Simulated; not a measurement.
Fe V, configuration [Ar] 3d4 (the NIST ground configuration).

Method: scalar-relativistic Kohn-Sham, LDA (Slater exchange, Perdew-Wang correlation), spin-polarised, spherical densities, finite nucleus; open shells are filled with parallel spins first; Fermi nuclear charge, rms radius 3.7377 fm; computed with a radial shooting solver on a logarithmic mesh with Libxc functionals.

Energy parts (hartree):
part                       energy
total                 -1266.19285
kinetic                1280.91487
electron-nucleus      -2982.08148
Hartree                 486.66825
exchange-correlation    -51.69449

Orbitals (lengths in bohr, moments of r in powers of bohr; r(90%) holds 90 % of the orbital's charge):
orbital  occ.  eigenvalue (hartree)   <1/r>  r(90%)
1s up       1             -258.8444   25.93   0.105
1s down     1             -258.8438   25.93   0.105
2s up       1             -32.35145   5.541   0.415
2s down     1             -32.25778   5.552   0.414
2p up       3             -27.93205   5.444   0.387
2p down     3             -27.85973   5.454   0.386
3s up       1              -5.65572   1.784    1.19
3s down     1              -5.47032   1.774    1.19
3p up       3              -4.40076   1.660    1.27
3p down     3              -4.21966   1.647    1.28
3d up       4              -2.40750   1.392    1.50
3d down     0              -2.23201   1.368    1.55
4s up       0              -1.62891  0.6598    2.94
4s down     0              -1.56384  0.6413    3.02
4p up       0              -1.31563  0.5910    3.29
4p down     0              -1.26267  0.5712    3.40

The highest occupied level is 3d up at -65.511 eV. The density falls to 0.001 e/bohr^3 at r = 2.49 bohr. The spin density at the nucleus is -1.189 e/bohr^3 (1s -0.095, 2s -2.466, 3s 1.372).

The run behind this needed 0.12 s of wall time on one thread (processor not recorded).
